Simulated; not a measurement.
Born–Oppenheimer molecular dynamics of C$_{4}$H$_{13}$Al (18 atoms, charge 0, multiplicity 1). It starts at the highest image of a converged band. Of that band: Neighbouring images differ by up to 1.5 eV, so the band resolves the path poorly. A vibrational analysis at the climbing image gives one clearly imaginary mode, 1281i cm⁻¹: a first-order saddle point.

Theory: RKS PBE0-D4/6-31G* in the program.

- ensemble: NVE (velocity Verlet)
- time step: 0.5 fs
- steps asked: 200
- starting velocities drawn for: 300 K
- seed: 7910

First frame:

```xyz
18
Properties=species:S:1:pos:R:3
Al 0.055 -0.401 0.055
C 0.287 -0.088 2.183
H -0.167 -0.641 3.018
H 1.372 -0.158 2.334
C -0.183 1.371 2.275
H 0.051 1.805 3.256
H 0.297 2.010 1.523
H -1.265 1.457 2.128
C 1.832 -0.291 -0.764
H 1.818 -0.584 -1.820
H 2.230 0.731 -0.720
H 2.549 -0.942 -0.251
C -1.665 0.284 -0.590
H -2.485 -0.004 0.078
H -1.667 1.379 -0.655
H -1.909 -0.097 -1.588
H -0.230 -2.042 0.656
H -0.078 -1.343 1.425
```

Task: What does the run give?

Result: The run went to its last step.

```yaml
steps_done: 200
time_covered: 100 fs
mean_temperature_over_the_second_half: 606 K
spread_of_the_potential_energy_over_the_second_half: 2.8 meV per atom
mean_potential_energy_of_the_second_half_above_the_start: -35.0 meV per atom
```

The conserved energy stayed within 0.2 meV per atom of its start (net change 0.12 meV per atom), so the integration is sound. The kinetic energy rose, since the run started high on the potential surface and went downhill. It ends in pieces (C4H11Al + H2), so much of that is their flight and rotation, not heat. A run of 0.1 ps of so small a system gives no equilibrium averages. The orbitals stay closed-shell, which can raise the energy where a bond breaks towards radicals; this wasn't checked here.

Task: What happens to the structure?

Result: Between its relaxed ends the band would form Al1–H17, C2–H18 and break Al1–C2, H17–H18. These pairs go: Al1–H17 1.77 → 9.17 Å, C2–H18 1.51 → 9.80 Å, Al1–C2 2.16 → 1.96 Å, H17–H18 1.05 → 0.74 Å. In the last frame they stand as before the step (other bonds may differ from the relaxed reactants and products). Also parted: Al1–H18 1.67 → 9.09 Å. It ends as C4H11Al + H2. Pairs count as bonded within 1.25 times the sum of covalent radii (0.12 Å more for H–H). The details hang on the random start.

Task: How do temperature and energy run in time?

Result: 
```json
{"time (fs)": "0", "T (K)": "300", "potential energy less start (eV)": "0.000", "conserved less start (meV/atom)": "0.00"}
{"time (fs)": "3", "T (K)": "186", "potential energy less start (eV)": "0.239", "conserved less start (meV/atom)": "0.19"}
{"time (fs)": "6", "T (K)": "200", "potential energy less start (eV)": "0.208", "conserved less start (meV/atom)": "0.09"}
{"time (fs)": "9", "T (K)": "244", "potential energy less start (eV)": "0.119", "conserved less start (meV/atom)": "0.15"}
{"time (fs)": "12", "T (K)": "375", "potential energy less start (eV)": "-0.153", "conserved less start (meV/atom)": "0.09"}
{"time (fs)": "15", "T (K)": "476", "potential energy less start (eV)": "-0.362", "conserved less start (meV/atom)": "0.07"}
{"time (fs)": "18", "T (K)": "526", "potential energy less start (eV)": "-0.463", "conserved less start (meV/atom)": "0.16"}
{"time (fs)": "21", "T (K)": "661", "potential energy less start (eV)": "-0.745", "conserved less start (meV/atom)": "0.04"}
{"time (fs)": "24", "T (K)": "661", "potential energy less start (eV)": "-0.743", "conserved less start (meV/atom)": "0.17"}
{"time (fs)": "27", "T (K)": "697", "potential energy less start (eV)": "-0.820", "conserved less start (meV/atom)": "0.05"}
{"time (fs)": "30", "T (K)": "610", "potential energy less start (eV)": "-0.638", "conserved less start (meV/atom)": "0.17"}
{"time (fs)": "33", "T (K)": "624", "potential energy less start (eV)": "-0.669", "conserved less start (meV/atom)": "0.07"}
{"time (fs)": "36", "T (K)": "584", "potential energy less start (eV)": "-0.586", "conserved less start (meV/atom)": "0.12"}
{"time (fs)": "39", "T (K)": "586", "potential energy less start (eV)": "-0.589", "conserved less start (meV/atom)": "0.14"}
{"time (fs)": "42", "T (K)": "639", "potential energy less start (eV)": "-0.701", "conserved less start (meV/atom)": "0.08"}
{"time (fs)": "45", "T (K)": "637", "potential energy less start (eV)": "-0.695", "conserved less start (meV/atom)": "0.16"}
{"time (fs)": "48", "T (K)": "677", "potential energy less start (eV)": "-0.780", "conserved less start (meV/atom)": "0.06"}
{"time (fs)": "51", "T (K)": "631", "potential energy less start (eV)": "-0.681", "conserved less start (meV/atom)": "0.16"}
{"time (fs)": "54", "T (K)": "668", "potential energy less start (eV)": "-0.760", "conserved less start (meV/atom)": "0.06"}
{"time (fs)": "57", "T (K)": "595", "potential energy less start (eV)": "-0.607", "conserved less start (meV/atom)": "0.15"}
{"time (fs)": "60", "T (K)": "580", "potential energy less start (eV)": "-0.577", "conserved less start (meV/atom)": "0.12"}
{"time (fs)": "63", "T (K)": "595", "potential energy less start (eV)": "-0.609", "conserved less start (meV/atom)": "0.12"}
{"time (fs)": "66", "T (K)": "618", "potential energy less start (eV)": "-0.656", "conserved less start (meV/atom)": "0.12"}
{"time (fs)": "69", "T (K)": "619", "potential energy less start (eV)": "-0.657", "conserved less start (meV/atom)": "0.08"}
{"time (fs)": "72", "T (K)": "569", "potential energy less start (eV)": "-0.554", "conserved less start (meV/atom)": "0.16"}
{"time (fs)": "75", "T (K)": "612", "potential energy less start (eV)": "-0.643", "conserved less start (meV/atom)": "0.08"}
{"time (fs)": "78", "T (K)": "593", "potential energy less start (eV)": "-0.603", "conserved less start (meV/atom)": "0.14"}
{"time (fs)": "81", "T (K)": "587", "potential energy less start (eV)": "-0.592", "conserved less start (meV/atom)": "0.10"}
{"time (fs)": "84", "T (K)": "565", "potential energy less start (eV)": "-0.545", "conserved less start (meV/atom)": "0.13"}
{"time (fs)": "87", "T (K)": "596", "potential energy less start (eV)": "-0.610", "conserved less start (meV/atom)": "0.11"}
{"time (fs)": "90", "T (K)": "625", "potential energy less start (eV)": "-0.671", "conserved less start (meV/atom)": "0.10"}
{"time (fs)": "93", "T (K)": "616", "potential energy less start (eV)": "-0.652", "conserved less start (meV/atom)": "0.13"}
{"time (fs)": "96", "T (K)": "626", "potential energy less start (eV)": "-0.673", "conserved less start (meV/atom)": "0.10"}
{"time (fs)": "99", "T (K)": "604", "potential energy less start (eV)": "-0.626", "conserved less start (meV/atom)": "0.13"}
```

Run time: 9.1 min on 2 threads of Arm Neoverse V2, with other jobs on the host, peak memory 0.25 GiB.
